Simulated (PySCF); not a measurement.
Ga2(mu-AsH2)2(H)4 (As2Ga2H8), SMILES [GaH2][AsH2].[AsH2][GaH2] (of the two monomers; the molecule is their bridged dimer), neutral, multiplicity 1.

Coordinates come from a r2SCAN-D4/def2-SVP optimisation. The isomer is the one that the SMILES or the coordinates give; other isomers of the formula were not compared.

All values below come from HF/def2-TZVP (PySCF).

The molecule is in vacuum.

The total energy is -8319.56037 hartree, the point group is C2 and the highest occupied level is -9.27 eV. The lowest empty level is 1.74 eV, the orbital gap is 11.00 eV and the dipole moment is 0.143 e·Å. The quadrupole, principal values (traceless, Buckingham form, about the centre of nuclear charge) is -9.45, 2.43, 7.02 D·Å, the mean static polarisability comes out as 124.1 bohr³ (18.39 Å³) and the polarisability, principal values is 92.5, 109.3, 170.5 bohr³.
